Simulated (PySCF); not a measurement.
Structure problem from calculated spectra and properties.

Elements present: B, C, Cl and H. Monoisotopic mass: 109.9861 u.

- NMR, other nuclei: isotropic shieldings of nuclei other than C and H, by class: 34 (1 B), 689 (2 Cl) ppm [GIAO B97-2/pcSseg-2]
- Dipole: 1.58 D [B97-2/pcSseg-2]
- Rotational structure: rotational constants A, B, C: 3.681, 2.214, 1.406 GHz [PBE0-D3(BJ)/def2-TZVP]
- 13C NMR: chemical shifts (computed TMS as zero) by class: 25.3 (1 C), 11.9 (1 C) ppm [GIAO B97-2/pcSseg-2]
- 1H NMR: chemical shifts (computed TMS as zero) by class: 1.62 (2 H), 1.09 (3 H) ppm [GIAO B97-2/pcSseg-2]

Gas-phase values; electronic properties from PySCF, density fitting. Levels stand in brackets. Geometry: PBE0-D3(BJ)/def2-TZVP, one conformer, isolated molecule. Each NMR value is the plain mean over a class of atoms that symmetry, rotation or inversion makes alike.

**Question.** Which formula fits the mass and the elements?

**Answer.** C2H5BCl2 (calculated 109.9861). No other formula that holds each of these elements comes within 0.0003 u with a fitting electron parity and a possible valence count.

**Question.** Propose a structure and show how it fits.

**Answer.** Numbering: `[CH3:1][CH2:2][B:3]([Cl:4])[Cl:5]`. 2 carbons fall into 2 classes; from least to most shielded: sp3 carbon bound to boron [C2] (25.3 ppm), methyl carbon [C1] (11.9 ppm). Hydrogen classes from least to most shielded: 2 H on an sp3 carbon bound to boron, C2 (1.62 ppm), 3 H on a methyl carbon, C1 (1.09 ppm). The other shieldings belong to: 34 ppm, three-coordinate boron [B3]; 689 ppm, chlorine bonded to B [Cl4/Cl5]. By its constants the optimised geometry is an asymmetric top. Structure: ethyldichloroborane, `CCB(Cl)Cl`. The assignments are read from this structure; whether some other isomer fits the data as well wasn't checked.

The values belong to the conformer `[CH3:1][CH2:2][B:3]([Cl:4])[Cl:5]`: C1–C2–B3–Cl4 -4°.

Wall time of the runs with 10 atoms in the input: B97-2/pcSseg-2 NMR shielding, 47 s; PBE0-D3(BJ)/def2-TZVP geometry optimisation, 3.2 min. They ran on 2 threads of AMD EPYC. This isn't a like-for-like benchmark. The hosts were shared, so the times are rough.
